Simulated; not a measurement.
Consider the formal hydrolysis of the Sn–N bond: `O=C=[N][SnH2][F]` + H₂O → `[OH][SnH2][F]` + `N=C=O`.

Program: an electronic-structure code. Geometries: PBE0-D4/def2-TZVP. ΔE: electronic, gas phase. CBS: MP2 limit from def2 TZ/QZ plus the TZ coupled-cluster correction, frozen cores. This one scheme is used for every species. Elements past krypton have def2 core potentials. For Sn outer-core shells are correlated without core-valence functions, which leaves a few kJ/mol of doubt a bond. Each species was taken in one conformer, which may not be the lowest.

`O=C=[N][SnH2][F]`:

```xyz
7

O    -0.847   -2.710   -1.013
C    -0.312   -1.686   -0.868
N     0.289   -0.647   -0.778
Sn    0.260    1.016    0.336
F    -0.270    0.422    2.077
H     1.853    1.566    0.462
H    -0.972    2.039   -0.216
```

H₂O:

Cartesian coordinates in Å:
```
O -0.216 0.293 0.138
H -0.454 -0.338 -0.545
H 0.671 0.045 0.408
```

`[OH][SnH2][F]`:

Cartesian coordinates in Å:
```
O -1.222 -0.894 0.074
Sn 0.457 0.063 -0.175
F -0.028 1.919 -0.281
H -1.693 -0.654 0.875
H 1.450 -0.034 1.202
H 1.037 -0.400 -1.695
```

`N=C=O`:

Cartesian coordinates in Å:
```
N -0.220 -0.728 -0.084
C -0.104 0.474 -0.079
O -0.115 1.633 -0.141
H 0.439 -1.379 0.304
```

| species | MP2/def2-QZVPP energy (Eh) |
| --- | --- |
| `O=C=[N][SnH2][F]` | -482.73478 |
| H₂O | -76.34932 |
| `[OH][SnH2][F]` | -390.61139 |
| `N=C=O` | -168.46171 |

Question: Work out ΔE.

Answer: ΔE = (-390.61139) + (-168.46171) − (-482.73478) − (-76.34932) = 0.01100 Eh = +0.30 eV. CCSD(T)/CBS gives +0.27 eV.

Largest T1 diagnostic among the species: 0.018.

The D4 term adds +0.04 eV with B3LYP and +0.03 eV with PBE0; it sums over pairs of atoms, weighted by their polarisabilities, and B3LYP, whose exchange is more repulsive, gets the larger term. From BLYP to BHLYP (50 % exact exchange), in def2-TZVPP and without D4, ΔE moves by +0.16 eV. Leaving LDA and LC-ωPBE aside and taking each functional with its dispersion term where it has one, the values, not all of them listed here, spread over 0.15 eV, from BLYP-D4 to BHLYP-D4.

B3LYP here is the variant with VWN-RPA as its local correlation; programs differ in this.

Wall-clock times of runs on species here (3 to 7 atoms): BLYP-D4/def2-TZVPP single point (4 runs), 0.2 to 1.3 s each on 2 to 4 threads; PBE0-D4/def2-TZVPP single point (4 runs), 0.2 to 1.6 s each on 2 to 4 threads; CCSD(T)/def2-TZVPP single point (4 runs), 0.3 to 52 s each on 2 to 4 threads, plus one NVIDIA H100 GPU for one of the runs; MP2/def2-QZVPP single point (2 runs), 8 s each on 2 to 4 threads; CCSD(T)/def2-QZVPP single point (2 runs), 1.4 to 28 s each on 2 threads; PBE0-D4/def2-TZVP vibrational analysis (4 runs), 0.8 to 58 s each on 2 to 4 threads. The processor was AMD EPYC 7R13 (where recorded). Some hosts and some GPUs were shared with other jobs. The program was a development build.
